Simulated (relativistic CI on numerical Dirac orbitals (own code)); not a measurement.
## Sensitivity of the levels of Bk XLVI to α and to the nuclear radius

These numbers are calculated, not measured: Dirac-Coulomb-Breit CI, KLI orbitals optimised for each configuration, derivatives by finite differences, unscaled Slater integrals, QED left out (own radial code, finite nucleus).

Configurations in the expansion (outside the closed core [Kr] 4d10): 4f6, 4f5.5s, 4f4.5s2. Levels of other configurations are missing.

With x = (α/α₀)² − 1 an excitation energy changes as ω = ω₀ + qx; K = 2q/ω₀ is the relative enhancement. Terms are leading LS components, so labels can repeat. The field-shift factor is F = δν/δ⟨r²⟩ for the transition from the lowest level.

Lowest level 4f6 3P_0.

```csv
Level,ω₀ (cm⁻¹),q (cm⁻¹),F (GHz/fm²)
4f6 5D_1,111342,141400,19.1
4f6 7F_2,168999,173500,24.5
4f6 3H_6,179380,133800,20.6
4f6 7F_3,196388,171500,25.1
4f6 7F_4,214769,172900,25.9
4f6 5G_5,219618,167100,25.4
4f6 7F_0,248610,277700,38.5
4f6 7F_2,269623,242600,35.2
4f6 5G_6,283401,277300,39.7
4f6 7F_3,290986,268700,38.8
4f6 7F_1,302091,295700,42.1
4f6 7F_4,308724,276500,40.2
4f6 5L_7,310963,268400,39.6
```

At this charge energies of transitions that change n are usually good to better than 1 %, and those within a shell (Δn = 0) to a few per cent.

**Question.** Which transition from the lowest level has the largest |K|?

**Answer.** 4f6 5D_1 at 111342 cm⁻¹, K = 2.54.
